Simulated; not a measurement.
All-electron atom: Ra80+ in [He] 2s2 2p4 (the NIST ground configuration). Calculated with a radial shooting solver on a logarithmic mesh with Libxc functionals: non-relativistic Kohn-Sham, LB94 model potential, spin-polarised, spherical densities, point nucleus; open shells are filled with parallel spins first (spin-orbit coupling, left out, can overturn this in heavy ions); relativity is left out, which matters for an element this heavy.

Radial electron density D(r) = 4 pi r^2 rho(r):

r (bohr)  D(r) (e/bohr)  spin D(r)
0.001217          7.209    0.00104
0.001511          10.54    0.00218
0.001875          15.23    0.00465
0.002327          21.67     0.0101
0.002888          30.24     0.0221
0.003585          41.20     0.0482
0.004449          54.52      0.105
0.005521          69.55      0.224
0.006853          84.85      0.472
0.008505          98.00      0.966
0.01056           106.0       1.91
0.0131            106.3       3.64
0.01626           98.71       6.56
0.02018           86.58       11.1
0.02504           76.91       17.3
0.03108           76.36       24.4
0.03858           85.33       30.5
0.04788           94.71       32.8
0.05942           91.34       29.3
0.07375           69.97       20.7
0.09153           39.75       11.0
0.1136            15.62       4.10
0.141             3.900      0.981
0.175            0.5577      0.136
0.2172          0.04008    0.00951
0.2695         0.001231   0.000287

D(r) has 2 maxima, at r = 0.0119, 0.0515 bohr, and minima at 0.0282 bohr, inside which lie 2.23 electrons.

The run behind this took 0.12 s (wall time) on one thread (processor not recorded).
